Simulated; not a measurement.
Ionisation of neutral lawrencium, [Rn] 5f14 7s2 7p1, to [Rn] 5f14 7s2 as the strength of local exchange is varied. Calculated with a radial shooting solver on a logarithmic mesh with Libxc functionals: scalar-relativistic Kohn-Sham, Slater X-alpha exchange (alpha = 2/3 is LDA exchange), no correlation, spin-polarised, spherical densities, finite nucleus; open shells are filled with parallel spins first (spin-orbit coupling, left out, can overturn this in heavy ions); Fermi nuclear charge, rms radius 5.95 fm (estimated from 0.836 A^(1/3) + 0.57 fm).

| alpha | E(Lr) (hartree) | exchange (hartree) | IE (eV) | -e of the level emptied (eV) | <r> of it (bohr) |
|---|---|---|---|---|---|
| 0.587 | -37396.2754 | -486.0150 | 3.143 | 1.359 (7p) | 5.704 |
| 0.596 | -37403.8051 | -493.5726 | 3.179 | 1.390 (7p) | 5.673 |
| 0.602 | -37408.8258 | -498.6128 | 3.202 | 1.411 (7p) | 5.653 |
| 0.667 | -37463.2627 | -553.3052 | 3.465 | 1.645 (7p) | 5.446 |
| 0.677 | -37471.6451 | -561.7341 | 3.506 | 1.682 (7p) | 5.416 |
| 0.769 | -37548.8568 | -639.4643 | 3.898 | 2.042 (7p) | 5.163 |
| 0.79 | -37566.5048 | -657.2535 | 3.990 | 2.128 (7p) | 5.110 |
| 0.994 | -37738.3997 | -830.9607 | 4.945 | 3.041 (7p) | 4.669 |

NIST Atomic Spectra Database: 4.96 +/- 0.05 eV (measured). The central value is not met in this range of alpha. Open shells are spherical and high-spin; term and fine-structure splittings are not resolved. Spin-orbit splitting is averaged out at the scalar-relativistic level.

Run times: 16 timed runs behind this needed 0.44 to 0.48 s of wall time each (median 0.46 s), on one thread (processor not recorded).
